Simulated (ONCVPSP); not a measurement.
neptunium (Np): ONCV pseudisation with PBEsol, scalar-relativistic reference atom.

Np (Z = 93), optimised norm-conserving Vanderbilt (ONCV), made with ONCVPSP 4.0.1 (PBEsol, scalar-relativistic). Core [Xe] 4f14, reference 5d10 5f4 6s2 6p6 (charge +3). Waves: 6s: rc 2.20 bohr, ncon 4, nbas 7, qcut 5.8 1/bohr, 1 projector; 6p: rc 2.30 bohr, ncon 4, nbas 8, qcut 7 1/bohr, 2 projectors, debl 2.1 Ha; 5d: rc 1.30 bohr, ncon 4, nbas 8, qcut 9.8 1/bohr, local; 5f: rc 1.65 bohr, ncon 3, nbas 7, qcut 11.2 1/bohr, 1 projector. Local part: the d channel. Core correction: polynomial model core, fcfact 0.2.

All-electron outer shells of the reference configuration (PBEsol, scalar-relativistic, ld1.x):

```json
{"shell": "6s", "level (eV)": "-73.04", "outermost node (bohr)": "0.76", "outermost maximum (bohr)": "1.32"}
{"shell": "6p", "level (eV)": "-46.70", "outermost node (bohr)": "0.87", "outermost maximum (bohr)": "1.58"}
{"shell": "5f", "level (eV)": "-27.10", "outermost node (bohr)": "0.43", "outermost maximum (bohr)": "1.02"}
```

**Question.** Does the generator finish with these settings?

**Answer.** Yes, a potential is produced and its reference levels are reproduced.

**Question.** Estimate the cutoffs (Ha) at which the residual kinetic energy of the hardest occupied pseudo-wave falls to 1 and 0.1 mHa per electron.

**Answer.** 44 Ha and 50 Ha.

**Question.** Does the potential have ghost states?

**Answer.** Ghosts flagged at negative energy: s at -237.8 eV, p at -25.3 eV; no localised positive-energy state flagged. A true bound ghost makes a file unfit for plane-wave use.

Its largest configuration-test error is +159 meV (5d10 5f4 6s2 6p6 6d2). 2 of 4 tests not solved or not reliable.

The ONCVPSP run behind this took 2.9 s on one thread (processor not recorded).
